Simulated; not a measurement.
Bh3+, 104 electrons, occupied as [Rn] 5f14 6d4 (the NIST ground configuration).

Calculated with a radial shooting solver on a logarithmic mesh with Libxc functionals: scalar-relativistic Kohn-Sham, PBEsol, spin-unpolarised, spherical densities, finite nucleus; Fermi nuclear charge, rms radius 5.97 fm (estimated from 0.836 A^(1/3) + 0.57 fm).

Energy parts (eV):
part                       energy
total                 -1128415.57
kinetic                1438944.19
electron-nucleus      -2955814.67
Hartree                 405193.90
exchange-correlation    -16738.99

Orbitals (lengths in bohr, moments of r in powers of bohr; r(max) is where P^2 peaks; r(90%) holds 90 % of the orbital's charge):
orbital  occ.  eigenvalue (eV)       <r^4>  r(90%)    r(max)
1s          2        -169840.6   8.315e-08  0.0202  0.005942
2s          2        -33835.47  0.00001045  0.0707   0.03749
2p          6        -26236.46  0.00001161  0.0725   0.03390
3s          2        -8965.950   0.0003693   0.172    0.1077
3p          6        -6923.207   0.0005121   0.187    0.1147
3d         10        -5557.048   0.0004076   0.177   0.09467
4s          2        -2508.155    0.006977   0.356    0.2386
4p          6        -1845.627     0.01077   0.397    0.2633
4d         10        -1325.226     0.01312   0.419    0.2658
4f         14        -823.4279     0.01240   0.415    0.2250
5s          2        -636.7199      0.1055   0.698    0.4789
5p          6        -419.2526      0.1872   0.807    0.5430
5d         10        -234.3830      0.3376   0.938    0.6002
6s          2        -126.3653       2.147    1.48    0.9745
6p          6         -72.3192       5.552    1.89     1.186
5f         14         -65.0326       1.176    1.27    0.6859
6d          4         -30.9000       26.61    2.81     1.597

The highest occupied level is 6d at -30.900 eV. The density falls to 0.001 e/bohr^3 at r = 3.64 bohr. The electron density at the nucleus is 2.563e+07 e/bohr^3 (large components only). For comparison, the ionisation energy in NIST's Atomic Spectra Database is 37.3 eV (semi-empirical). In exact Kohn-Sham theory the highest level is minus the ionisation energy, but local and semilocal functionals leave it too shallow, through self-interaction and a potential that decays too fast; potentials with the right tail come closer. Summed over all electrons, <r^2> = 52.47 bohr^2, which gives a Langevin (diamagnetic) susceptibility term of -41.6 x 10^-6 cm^3/mol.

Run on one thread of a shared host, so times are rough (Arm Neoverse V2): 0.17 s of CPU time, 0.17 s wall, 15 iterations on 2259 mesh points.

Beside tabulated values, note that spin-unpolarised runs miss the spin-polarisation part of the exchange energy of open shells, and scalar-relativistic runs lack spin-orbit coupling.
